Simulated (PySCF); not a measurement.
Two-component Hartree-Fock for Pu³⁺ (plutonium, charge +3)

Start: [Rn] 5f5; 5f5/2 filled at m_j = -3/2, -1/2, +1/2, +3/2, +5/2. Calculated with PySCF 2.14 in dyall-v2z: generalised Hartree-Fock with the X2C-1e Hamiltonian and a Gaussian nucleus; one run each with spin-orbit coupling (SO) switched off, then screened by Boettger's factors.

```tsv
spinor shell	electrons	ε, spin-free (eV)	ε, screened SO (eV)	weight of nominal j (screened SO)	rms radius, screened SO (bohr)
1s1/2	2	-122604.6	-122513.0	1.000	0.0148
2s1/2	2	-23317.1	-23287.6	1.000	0.0599
2p1/2	2	-19295.8	-22452.4	1.000	0.0501
2p3/2	4	-19295.8	-18190.5	1.000	0.0599
3s1/2	2	-6036.2	-6026.2	1.000	0.153
3p1/2	2	-4912.5	-5646.4	1.000	0.145
3p3/2	4	-4912.5	-4647.3	1.000	0.164
3d3/2	4	-3936.9	-4053.9	1.000	0.143
3d5/2	6	-3936.9	-3852.3	1.000	0.148
4s1/2	2	-1623.7	-1620.1	1.000	0.329
4p1/2	2	-1251.4	-1446.4	1.000	0.328
4p3/2	4	-1251.4	-1179.5	1.000	0.365
4d3/2	4	-874.66	-903.11	1.000	0.364
4f5/2	6	-481.26	-487.26	0.997	0.364
4f7/2	8	-481.26	-473.45	0.998	0.370
5s1/2	2	-398.62	-397.38	1.000	0.681
5p1/2	2	-279.55	-327.09	0.999	0.710
5p3/2	4	-279.55	-261.44	0.999	0.788
5d3/2	4	-149.09	-157.47	0.924	0.891
5d5/2	6	-149.09	-142.44	0.949	0.910
6s1/2	2	-85.334	-85.100	1.000	1.51
6p1/2	2	-53.417	-62.730	0.981	1.66
6p3/2	4	-53.417	-49.961	0.990	1.89
5f5/2	5	-36.745	-36.550	0.740	1.37
```

Q: Where does 4d5/2 lie, and what is the 4d spin-orbit splitting (screened SO)?

A: At -852.98 eV, 50.134 eV above 4d3/2.

```json
{"quantity": "E (hartree)", "spin-free": "-29538.80360", "screened SO": "-29637.76354"}
{"quantity": "M_J", "spin-free": "5/2", "screened SO": "5/2"}
{"quantity": "⟨J²⟩", "spin-free": "13.774", "screened SO": "11.878"}
{"quantity": "⟨L²⟩", "spin-free": "30.019", "screened SO": "28.796"}
{"quantity": "⟨S²⟩", "spin-free": "8.756", "screened SO": "8.383"}
```

The determinant has a definite M_J but mixes levels of different J.

Each row is a mean over spinors that exchange with the open shell spreads, by up to 6.876 eV (5d3/2).

Rows whose weight is well below 1 are mixtures of j = l ± 1/2: exchange outweighs spin-orbit coupling there, and the label is only the starting occupation.

Breit and QED terms are absent; they matter most for the inner s and p1/2 levels.

Densities and radii are taken from the X2C orbitals without a picture-change correction, which distorts them close to the nucleus.

Without spin-orbit coupling the j labels of p, d and f shells carry no meaning; the spin-free column gives the mean over the occupied spinors of each nl shell, and its ⟨J²⟩ belongs to a mixture of degenerate components.

Of two timed runs behind this, the shorter took 47 s of wall time and the longer 6.5 min, on 8 threads of Intel Xeon Platinum 8259CL. The hosts were shared with other jobs, which can slow a run. Work shared with other runs, such as the integrals, isn't counted.
